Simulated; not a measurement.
Np4+, configuration [Rn] 5f3. Method: Dirac Kohn-Sham, PBE, spin-unpolarised, spherical densities, finite nucleus; open shells are shared between the two j in proportion to 2j + 1; Fermi nuclear charge, rms radius 5.7436 fm; computed with a radial shooting solver on a logarithmic mesh with Libxc functionals.

Unscreened Slater integrals over Kohn-Sham orbitals (hartree). Large and small components are both included. Empty in this configuration: 6d3/2.

| integral | value |
|---|---|
| F0(5f7/2,5f7/2) | 0.70383 |
| F2(5f7/2,5f7/2) | 0.35230 |
| F4(5f7/2,5f7/2) | 0.22998 |
| F6(5f7/2,5f7/2) | 0.16870 |
| F0(5f7/2,5f5/2) | 0.71089 |
| F2(5f7/2,5f5/2) | 0.35581 |
| F4(5f7/2,5f5/2) | 0.23232 |
| G2(5f7/2,5f5/2) | 0.35542 |
| G4(5f7/2,5f5/2) | 0.23211 |
| G6(5f7/2,5f5/2) | 0.17030 |
| F0(5f7/2,6p3/2) | 0.57411 |
| F2(5f7/2,6p3/2) | 0.26109 |
| G2(5f7/2,6p3/2) | 0.17377 |
| G4(5f7/2,6p3/2) | 0.12929 |
| F0(5f7/2,6p1/2) | 0.62298 |
| G4(5f7/2,6p1/2) | 0.16471 |
| F0(5f7/2,6d3/2) | 0.47228 |
| F2(5f7/2,6d3/2) | 0.17880 |
| G3(5f7/2,6d3/2) | 0.083627 |
| G5(5f7/2,6d3/2) | 0.063777 |
| F0(5f5/2,5f5/2) | 0.71818 |
| F2(5f5/2,5f5/2) | 0.35963 |
| F4(5f5/2,5f5/2) | 0.23491 |
| F0(5f5/2,6p3/2) | 0.57739 |
| F2(5f5/2,6p3/2) | 0.25938 |
| G2(5f5/2,6p3/2) | 0.16838 |
| G4(5f5/2,6p3/2) | 0.12593 |
| F0(5f5/2,6p1/2) | 0.62729 |
| G2(5f5/2,6p1/2) | 0.22241 |
| F0(5f5/2,6d3/2) | 0.47404 |
| F2(5f5/2,6d3/2) | 0.17626 |
| G1(5f5/2,6d3/2) | 0.10308 |
| G3(5f5/2,6d3/2) | 0.080153 |
| F0(6p3/2,6p3/2) | 0.51360 |
| F2(6p3/2,6p3/2) | 0.28315 |
| F0(6p3/2,6p1/2) | 0.54185 |
| G2(6p3/2,6p1/2) | 0.28169 |
| F0(6p3/2,6d3/2) | 0.44136 |
| F2(6p3/2,6d3/2) | 0.22700 |
| G1(6p3/2,6d3/2) | 0.26542 |
| G3(6p3/2,6d3/2) | 0.16811 |
| F0(6p1/2,6p1/2) | 0.57813 |
| F0(6p1/2,6d3/2) | 0.45634 |
| G1(6p1/2,6d3/2) | 0.21671 |
| F0(6d3/2,6d3/2) | 0.39693 |
| F2(6d3/2,6d3/2) | 0.21651 |

Timing: the calculation behind this took 0.28 s of wall time on one thread (processor not recorded).
